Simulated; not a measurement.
## A barrier at the coupled-cluster level

Start structure (TiNH$_{3}$OF$_{2}$, closed shell), relaxed at PBE0-D4/def2-TZVP:

Ti1  (-0.617, -0.241, -0.168)
N2  (0.505, 0.939, 0.736)
O3  (0.341, -1.395, -1.144)
H4  (1.281, -1.515, -1.281)
F5  (-1.623, 0.714, -1.253)
F6  (-1.518, -1.144, 1.047)
H7  (0.787, 1.844, 0.384)
H8  (0.844, 0.799, 1.678)
(Å)

The step: TiNH₃OF₂ ([NH2][Ti]([OH])([F])[F]) → TiOF₂ ([O][Ti]([F])[F]) + NH₃ (still joined by a long Ti–N bond); bonds formed: N2–H4; bonds broken: O3–H4; bonds weakened to dative contacts: Ti1–N2. Computed with an electronic-structure code (basis: def2-TZVPP and def2-QZVPP); correlated methods freeze the cores. Extrapolation: Hartree–Fock as exp(−7.88 √X), correlation as X^−2.97. Energies below are by CCSD(T) at an estimated basis limit (MP2 extrapolated from triple and quadruple zeta, plus CCSD(T) − MP2 in triple zeta).

Q: What are the electronic barrier and the energy of the step, from the start structure to the end structure? (An estimate is asked for; the value comes from the calculation.)

A: The calculation gives: Barrier 1.230 eV; step energy -0.187 eV (downhill); reverse barrier, their difference, 1.417 eV. Barrier and step energy count from the start structure, the reverse barrier from the end structure.

The saddle point: One imaginary mode of 1588i cm⁻¹.
| pair | start (Å) | saddle (Å) | end (Å) |
| --- | --- | --- | --- |
| N2–H4 | 3.27 | 1.38 | 1.01 |
| Ti1–N2 | 1.86 | 2.03 | 2.18 |
| O3–H4 | 0.96 | 1.21 | 2.90 |

Zero-point energy (harmonic, PBE0-D4): ZPE is 1.152 eV at the start and 1.095 eV at the saddle, so the barrier goes from 1.230 to 1.172 eV.

First-order rate constant out of the start structure at 298 K by transition-state theory, with harmonic vibrational free energies alone and no tunnelling: ΔA‡ = 1.184 eV, so k = (kB T/h) exp(−ΔA‡/kB T) ≈ 10^-7 s⁻¹ (an order of magnitude at best: rotation, the number of equivalent paths and anharmonicity are left out).

No T1 diagnostic of these runs exceeds 0.025.

Labels in which every atom is bracketed show which atoms are joined, not bond orders.

For scale, one of the runs: CCSD(T)/def2-TZVPP, 230 basis functions, launched by `dft run in.yaml --threads 8 --pin off --events-out ev --progress --plain --max-ram 19148MiB`. The run took 38 s on 8 CPU threads of an AMD EPYC 9R45 (shared host), with 4.7 GiB of host memory at its peak.
